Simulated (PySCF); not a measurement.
Geometry:
```json
{"atom": "B1", "x (Å)": "-0.342", "y (Å)": "0.203", "z (Å)": "1.261"}
{"atom": "B2", "x (Å)": "0.186", "y (Å)": "-1.278", "z (Å)": "0.335"}
{"atom": "B3", "x (Å)": "0.320", "y (Å)": "0.284", "z (Å)": "-0.288"}
{"atom": "B4", "x (Å)": "-1.255", "y (Å)": "-1.206", "z (Å)": "1.194"}
{"atom": "B5", "x (Å)": "-1.253", "y (Å)": "-0.312", "z (Å)": "-0.232"}
{"atom": "H6", "x (Å)": "-0.177", "y (Å)": "0.997", "z (Å)": "2.187"}
{"atom": "H7", "x (Å)": "0.973", "y (Å)": "-2.212", "z (Å)": "0.174"}
{"atom": "C8", "x (Å)": "1.233", "y (Å)": "1.149", "z (Å)": "-1.143"}
{"atom": "C9", "x (Å)": "1.976", "y (Å)": "1.853", "z (Å)": "-1.840"}
{"atom": "H10", "x (Å)": "2.619", "y (Å)": "2.464", "z (Å)": "-2.442"}
{"atom": "H11", "x (Å)": "-1.997", "y (Å)": "-1.897", "z (Å)": "1.882"}
{"atom": "H12", "x (Å)": "-2.167", "y (Å)": "-0.129", "z (Å)": "-1.036"}
```

Total charge -2.

Geometry: PBE0-D3(BJ)/def2-SVP; GIAO shifts from PySCF 2.14, gas phase, non-relativistic, averaged over equivalent atoms.

At PBE0/pcSseg-1 (144 basis functions, 32 s wall time on 1 thread of an Arm Neoverse N1, shared host):
```csv
atoms,δ (ppm)
B4,-2.9
B3,-9.1
B1/B2/B5,-24.8
H11,2.07
H6/H7/H12,1.96
H10,1.30
C8,127.4
C9,59.8
```

Referencing at the same level of theory: BF3·OEt2 for ¹¹B (σ = 100.73 ppm); ¹H (σ = 31.27 ppm), ¹³C (σ = 184.41 ppm) against TMS.

Estimate the result of repeating the calculation with wB97X-D/pcSseg-1.

Answers


| atoms | δ at wB97X-D/pcSseg-1 | change |
| --- | --- | --- |
| B4 | -3.9 | -1.0 |
| B3 | -8.8 | +0.3 |
| B1/B2/B5 | -24.1 | +0.7 |
| H11 | 2.19 | +0.12 |
| H6/H7/H12 | 1.99 | +0.03 |
| H10 | 1.19 | -0.11 |
| C8 | 127.4 | +0.0 |
| C9 | 63.9 | +4.1 |

References, each an isolated molecule treated in the same way: BF3·OEt2 for ¹¹B (σref 101.61); ¹H (σref 31.38), ¹³C (σref 184.54) vs TMS.

The largest change is at C9 (carbon bonded to C, H). Cost: 144 basis functions, 25 s wall time on 1 thread of an Arm Neoverse N1, shared host.

A carbon bonded to boron is broadened by the quadrupolar boron nucleus and is often missing from a measured spectrum.
